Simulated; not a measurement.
`[SiH3]/N=[CH]\[GeH3]` → `[GeH3][SiH]1CN1`  (isomerisation)

Calculated with an electronic-structure code (gas phase, PBE0-D4/def2-TZVP geometries, no zero-point term in ΔE). CCSD(T)/CBS is the MP2 limit (def2-TZVPP, def2-QZVPP) plus CCSD(T) − MP2 in def2-TZVPP, frozen cores. Functionals use def2-TZVPP. B3LYP here is the variant with VWN-RPA as its local correlation; programs differ in this. For Ge outer-core shells are correlated without core-valence functions, which leaves a few kJ/mol of doubt a bond. Scalar relativity is left out up to krypton.

Q: Is it downhill or uphill in electronic energy at CCSD(T)/CBS, and by how much? (Estimate.)

A: Computed: Uphill: ΔE = +4.4 kJ/mol.

Q: What do these levels give: ωB97X-V, PBE, B3LYP, CCSD(T)/def2-TZVPP, SCS-MP2/def2-QZVPP, CCSD/CBS(def2)? (Best estimate.)

A: the program gave: ωB97X-V 0.6, PBE -14.1, B3LYP 13.7, CCSD(T)/def2-TZVPP 10.7, SCS-MP2/def2-QZVPP 13.1, CCSD/CBS(def2) 5.6 kJ/mol.

Largest T1 diagnostic among the species: 0.013.

In def2-TZVPP, CCSD(T) changes the Hartree–Fock value by −32.1 kJ/mol (the triples alone add −1.2 kJ/mol) and MP2 changes it by −40.1 kJ/mol.

Wall times of runs on species here (11 atoms): PBE0-D4/def2-TZVPP single point (2 runs), 3.6 to 3.7 s each; CCSD(T)/def2-TZVPP single point (2 runs), 3 to 3.4 min each. They ran on 4 threads of Arm Neoverse V1. The hosts were shared, so the times are rough. The program was a development build.
